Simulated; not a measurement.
The numbers below are computed, except where a source is named.
Species: Fm XXIX. Configuration: [Xe] 4f14 5d4. Level of theory: Dirac Kohn-Sham, exchange-only PBE, spin-unpolarised, spherical densities, finite nucleus; open shells fill j = l - 1/2 first; Fermi nuclear charge, rms radius 5.89 fm (estimated from 0.836 A^(1/3) + 0.57 fm) (a radial shooting solver on a logarithmic mesh with Libxc functionals). Some entries of the table are withheld. Estimate them.

orbital,occ.,eigenvalue (hartree),<r> (bohr),<1/r> (bohr^-1)
1s1/2,2,-5252.045,0.01201,143.4
2s1/2,2,-1036.460,0.04948,37.03
2p1/2,2,-1004.871,0.03950,(1)
2p3/2,4,-790.0129,0.05088,(2)
3s1/2,2,-289.2332,0.1293,13.33
3p1/2,2,-274.4602,0.1207,13.27
3p3/2,4,-223.7954,0.1410,10.08
3d3/2,4,-200.5429,(3),9.987
3d5/2,6,-190.7991,(4),9.406
4s1/2,2,-97.05919,0.2780,5.749
4p1/2,2,(5),0.2746,5.648
4p3/2,4,(6),0.3126,4.559
4d3/2,4,-65.33196,(7),4.393
4d5/2,6,-62.83965,(8),4.189
4f5/2,6,-48.52042,0.2968,3.964
4f7/2,8,-47.81654,0.3018,3.888
5s1/2,2,-41.81717,0.5440,2.735
5p1/2,2,-38.83655,0.5545,2.646
5p3/2,4,-34.67283,0.6159,2.261
5d3/2,4,-30.09012,(9),2.115
5d5/2,0,-29.36761,(10),2.046

Answer. 
(1) 2p1/2 <1/r> (bohr^-1): 37.10
(2) 2p3/2 <1/r> (bohr^-1): 25.12
(3) 3d3/2 <r> (bohr): 0.1210
(4) 3d5/2 <r> (bohr): 0.1268
(5) 4p1/2 eigenvalue (hartree): -90.15553
(6) 4p3/2 eigenvalue (hartree): -76.23679
(7) 4d3/2 <r> (bohr): 0.3054
(8) 4d5/2 <r> (bohr): 0.3162
(9) 5d3/2 <r> (bohr): 0.6421
(10) 5d5/2 <r> (bohr): 0.6584

Run time: the calculation behind this took 0.15 s of wall time on one thread (processor not recorded).
